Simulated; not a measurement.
Harmonic frequencies (cm⁻¹) at PBE0-D4/def2-TZVP from the program: 48, 114, 123, 137, 306, 356, 453, 515, 543, 581, 598, 741, 757, 796, 874, 885, 911, 934, 949, 954, 1021, 1070, 1233, 1330, 1381, 1421, 1458, 1475, 1641, 2207, 2211, 2212, 3033, 3048, 3097, 3104, 3116, 3617, 3714.

Each molecule was computed in one conformer, which needn't be the lowest.

(1) Which molecule is it?
A. `BN(C)[SiH2]C`
B. `CB(N)C[SiH3]`
C. `CNB(C)[SiH3]`
D. `BN([SiH3])CC`

Results:

(1) B.

Wall times of runs on species here: PBE0-D4/def2-TZVP vibrational analysis (4 runs), 3.4 to 7.2 min each. They ran on 4 threads of Arm Neoverse N1 or Arm Neoverse V2 (where recorded). Some shared hosts; development build.
